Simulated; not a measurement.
**Molecular dynamics of H7N3Si**

input.yaml

```yaml
crystal:
  periodic: [false, false, false]
  atoms:
    - { symbol: Si, position_ang: [-0.262247, 0.039661, 0.363062] }
    - { symbol: H, position_ang: [0.873611, -0.008887, 1.538312] }
    - { symbol: "N", position_ang: [1.669414, 0.002157, 0.394139] }
    - { symbol: H, position_ang: [2.16237, -0.851226, 0.123862] }
    - { symbol: H, position_ang: [2.225668, 0.834614, 0.187354] }
    - { symbol: "N", position_ang: [-0.591792, 1.362762, -0.742525] }
    - { symbol: H, position_ang: [-1.523069, 1.341505, -1.151687] }
    - { symbol: H, position_ang: [-0.417348, 2.303863, -0.401244] }
    - { symbol: "N", position_ang: [-0.818665, -1.351297, -0.493485] }
    - { symbol: H, position_ang: [-1.079224, -2.20635, -0.02166] }
    - { symbol: H, position_ang: [-0.704018, -1.466804, -1.495827] }
basis:
  gaussian: { orbitals: def2-SVP }
hamiltonian:
  xc: pbe0
md:
  timestep: 0.5
  n_steps: 200
  ensemble: nve
  temperature: 300.0
  initial_velocities: maxwell_boltzmann
  seed: 2106
```

Launched with:

```bash
$ dft run input.yaml --threads 2 --pin off --max-ram 3072MiB --backend cpu --events-out ev --progress --plain --runs-dir out
```

It starts at the highest image of a converged band. Of that band: Neighbouring images differ by up to 2.6 eV, so the band resolves the path poorly. A vibrational analysis at the climbing image gives 2 clearly imaginary modes (1505i, 169i cm⁻¹): a point of higher order, so a lower path passes nearby.

Output, in part (one step line in 7, the closing report, with atoms numbered from 0):

```
md step     0: t =     0.00 fs  T =   300.0 K  F+E_penalty+E_count = -12446.38640475 eV  E_kin = 0.349002 eV  conserved = -12446.03740276 eV  (26 SCF iters)
md step     7: t =     3.50 fs  T =   250.0 K  F+E_penalty+E_count = -12446.32687407 eV  E_kin = 0.290856 eV  conserved = -12446.03601842 eV  (27 SCF iters)
md step    14: t =     7.00 fs  T =   370.3 K  F+E_penalty+E_count = -12446.46476845 eV  E_kin = 0.430748 eV  conserved = -12446.03402048 eV  (26 SCF iters)
md step    21: t =    10.50 fs  T =  1198.3 K  F+E_penalty+E_count = -12447.42976918 eV  E_kin = 1.394087 eV  conserved = -12446.03568229 eV  (26 SCF iters)
md step    28: t =    14.00 fs  T =  2254.0 K  F+E_penalty+E_count = -12448.66265465 eV  E_kin = 2.622173 eV  conserved = -12446.04048146 eV  (25 SCF iters)
md step    35: t =    17.50 fs  T =  2152.9 K  F+E_penalty+E_count = -12448.54294556 eV  E_kin = 2.504497 eV  conserved = -12446.03844897 eV  (24 SCF iters)
md step    42: t =    21.00 fs  T =  1444.6 K  F+E_penalty+E_count = -12447.71649751 eV  E_kin = 1.680584 eV  conserved = -12446.03591345 eV  (28 SCF iters)
md step    49: t =    24.50 fs  T =   885.5 K  F+E_penalty+E_count = -12447.06618616 eV  E_kin = 1.030182 eV  conserved = -12446.03600442 eV  (25 SCF iters)
md step    56: t =    28.00 fs  T =   691.9 K  F+E_penalty+E_count = -12446.84359640 eV  E_kin = 0.804880 eV  conserved = -12446.03871598 eV  (26 SCF iters)
md step    63: t =    31.50 fs  T =   983.0 K  F+E_penalty+E_count = -12447.17818688 eV  E_kin = 1.143523 eV  conserved = -12446.03466343 eV  (25 SCF iters)
md step    70: t =    35.00 fs  T =  2202.8 K  F+E_penalty+E_count = -12448.60300534 eV  E_kin = 2.562662 eV  conserved = -12446.04034345 eV  (25 SCF iters)
md step    77: t =    38.50 fs  T =  1727.9 K  F+E_penalty+E_count = -12448.04611139 eV  E_kin = 2.010098 eV  conserved = -12446.03601328 eV  (25 SCF iters)
md step    84: t =    42.00 fs  T =  1366.8 K  F+E_penalty+E_count = -12447.62671299 eV  E_kin = 1.590060 eV  conserved = -12446.03665313 eV  (25 SCF iters)
md step    91: t =    45.50 fs  T =  1644.6 K  F+E_penalty+E_count = -12447.95064267 eV  E_kin = 1.913194 eV  conserved = -12446.03744880 eV  (25 SCF iters)
md step    98: t =    49.00 fs  T =  1857.1 K  F+E_penalty+E_count = -12448.20350658 eV  E_kin = 2.160452 eV  conserved = -12446.04305416 eV  (26 SCF iters)
md step   105: t =    52.50 fs  T =   974.6 K  F+E_penalty+E_count = -12447.16746164 eV  E_kin = 1.133827 eV  conserved = -12446.03363452 eV  (26 SCF iters)
md step   112: t =    56.00 fs  T =  1557.1 K  F+E_penalty+E_count = -12447.85062299 eV  E_kin = 1.811420 eV  conserved = -12446.03920293 eV  (26 SCF iters)
md step   119: t =    59.50 fs  T =  1164.3 K  F+E_penalty+E_count = -12447.39141985 eV  E_kin = 1.354503 eV  conserved = -12446.03691671 eV  (25 SCF iters)
md step   126: t =    63.00 fs  T =  1187.1 K  F+E_penalty+E_count = -12447.41653797 eV  E_kin = 1.380968 eV  conserved = -12446.03557038 eV  (25 SCF iters)
md step   133: t =    66.50 fs  T =  1923.3 K  F+E_penalty+E_count = -12448.27426545 eV  E_kin = 2.237497 eV  conserved = -12446.03676882 eV  (23 SCF iters)
md step   140: t =    70.00 fs  T =  2105.2 K  F+E_penalty+E_count = -12448.48944527 eV  E_kin = 2.449048 eV  conserved = -12446.04039714 eV  (24 SCF iters)
md step   147: t =    73.50 fs  T =  1514.2 K  F+E_penalty+E_count = -12447.80047338 eV  E_kin = 1.761485 eV  conserved = -12446.03898808 eV  (24 SCF iters)
md step   154: t =    77.00 fs  T =  1162.0 K  F+E_penalty+E_count = -12447.38842035 eV  E_kin = 1.351761 eV  conserved = -12446.03665968 eV  (26 SCF iters)
md step   161: t =    80.50 fs  T =  1043.9 K  F+E_penalty+E_count = -12447.24981590 eV  E_kin = 1.214372 eV  conserved = -12446.03544427 eV  (26 SCF iters)
md step   168: t =    84.00 fs  T =  1710.5 K  F+E_penalty+E_count = -12448.02645571 eV  E_kin = 1.989872 eV  conserved = -12446.03658398 eV  (25 SCF iters)
md step   175: t =    87.50 fs  T =  2346.4 K  F+E_penalty+E_count = -12448.76946938 eV  E_kin = 2.729707 eV  conserved = -12446.03976281 eV  (26 SCF iters)
md step   182: t =    91.00 fs  T =  2037.2 K  F+E_penalty+E_count = -12448.40788247 eV  E_kin = 2.369913 eV  conserved = -12446.03796941 eV  (25 SCF iters)
md step   189: t =    94.50 fs  T =  1576.6 K  F+E_penalty+E_count = -12447.87110217 eV  E_kin = 1.834163 eV  conserved = -12446.03693905 eV  (25 SCF iters)
md step   196: t =    98.00 fs  T =  1229.1 K  F+E_penalty+E_count = -12447.46572788 eV  E_kin = 1.429832 eV  conserved = -12446.03589548 eV  (26 SCF iters)
md step   200: t =   100.00 fs  T =  1327.3 K  F+E_penalty+E_count = -12447.58029772 eV  E_kin = 1.544057 eV  conserved = -12446.03624104 eV  (26 SCF iters)
Total energy: -12447.58032619 eV, -457.4401397144 hartree
Atom 0 at    -0.122945     0.048865     0.336643 Å, force    -1.994988    -2.742234    -1.581755 eV/Å
Atom 1 at    -0.252166    -0.675588     1.807850 Å, force    -1.117988     1.580214    -1.290707 eV/Å
Atom 2 at     1.550484    -0.038442     0.326021 Å, force     1.891028     2.497103    -0.549928 eV/Å
Atom 3 at     2.005410     0.849055     0.081230 Å, force     0.067078    -0.426214     0.121985 eV/Å
Atom 4 at     2.106045    -0.799177    -0.012868 Å, force    -0.066899    -0.636447    -0.158529 eV/Å
Atom 5 at    -0.737602     1.585984    -0.524700 Å, force     0.583006    -1.530563     1.221714 eV/Å
Atom 6 at    -1.525205     2.193209    -0.205635 Å, force     0.868519    -0.984486    -0.565502 eV/Å
Atom 7 at    -0.753036     1.314448    -1.534496 Å, force    -0.422982     0.589835     1.131764 eV/Å
Atom 8 at    -0.675039    -1.499741    -0.591283 Å, force    -0.210808     1.293523     1.124121 eV/Å
Atom 9 at    -1.060719    -1.738556    -1.548055 Å, force     0.458567     0.740919     1.796780 eV/Å
Atom 10 at    -1.180628    -1.928058     0.205827 Å, force    -0.054532    -0.381650    -1.249944 eV/Å
Dipole moment:    -0.203836     0.200940    -0.296506 e Å
```

The run went to its last step. The conserved energy stayed within 0.62 meV per atom of its start (net change 0.11 meV per atom), so the integration is sound. The kinetic energy rose, since the run started high on the potential surface and went downhill. A run of 0.1 ps of so small a system gives no equilibrium averages. The orbitals stay closed-shell, which can raise the energy where a bond breaks towards radicals; this wasn't checked here.

Between its relaxed ends the band would form H2–N3 and break Si1–H2, Si1–N3. These pairs go: H2–N3 1.39 → 2.42 Å, Si1–H2 1.64 → 1.65 Å, Si1–N3 1.93 → 1.68 Å. In the last frame they stand as before the step (other bonds may differ from the relaxed reactants and products). These pairs come and go: their bonding changes 8 times, last at 84 of 100 fs, so the outcome isn't settled. It ends as one piece, H7N3Si. Pairs count as bonded within 1.25 times the sum of covalent radii (0.12 Å more for H–H).

Last frame:

```xyz
11
Properties=species:S:1:pos:R:3
Si -0.123 0.049 0.337
H -0.252 -0.676 1.808
N 1.550 -0.038 0.326
H 2.005 0.849 0.081
H 2.106 -0.799 -0.013
N -0.738 1.586 -0.525
H -1.525 2.193 -0.206
H -0.753 1.314 -1.534
N -0.675 -1.500 -0.591
H -1.061 -1.739 -1.548
H -1.181 -1.928 0.206
```

Run time: 6.3 min on 2 threads of Arm Neoverse V2, with other jobs on the host, peak memory 0.19 GiB.
